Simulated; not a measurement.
CH3Cl2NSn. Total charge 0; spin multiplicity 1. Sn: def2 effective core potential. The bonds changed during the relaxation, so this is another structure than the one it started from. The geometry is a stationary point of PBE0-D4/def2-TZVP.

```xyz
8

Cl    2.579   -0.918   -0.954
Sn    1.075   -1.573    0.812
Cl    1.225    0.397    2.210
C    -1.064    0.733   -0.164
N    -0.521   -0.366   -0.462
H    -0.857    1.165    0.813
H    -1.716    1.268   -0.855
H    -0.721   -0.707   -1.400
```

(1) What is the dipole moment at B3LYP/def2-TZVPP? (An estimate is asked.)

(2) And with PBE, r2SCAN, ωB97M-V? (Estimate.)

(3) Give the Mulliken charges with B3LYP, r2SCAN, ωB97M-V in def2-TZVPP. (An estimate is asked.)

Results:

(1) The program gave: 6.05 D, with components (-5.73, -0.20, -1.91) D in this frame, pointing from negative to positive charge.

(2) The program gave: PBE 5.84 D, r2SCAN 6.04 D, ωB97M-V 6.12 D.

(3) Computed: 
```
atom  B3LYP  r2SCAN  ωB97M-V
 Cl1  -0.46   -0.46    -0.43
 Sn2   0.72    0.70     0.64
 Cl3  -0.46   -0.46    -0.43
  C4   0.02    0.12     0.06
  N5  -0.25   -0.28    -0.27
  H6   0.13    0.10     0.13
  H7   0.13    0.09     0.13
  H8   0.18    0.19     0.16
```

B3LYP here is the variant with VWN-RPA as its local correlation; programs differ in this.

Wall-clock times of runs on this molecule (8 atoms): PBE0-D4/def2-TZVPP single point, 2.4 s; B97M-V/def2-TZVPP single point, 4.9 s; wB97M-V/def2-TZVPP single point, 7 s; PBE0-D4/def2-TZVP relaxation, 29 s; PBE0-D4/def2-TZVP vibrational analysis, 96 s. They ran on 4 threads of Intel Xeon Platinum 8488C. The hosts were shared, so the times are rough. The program was a development build.
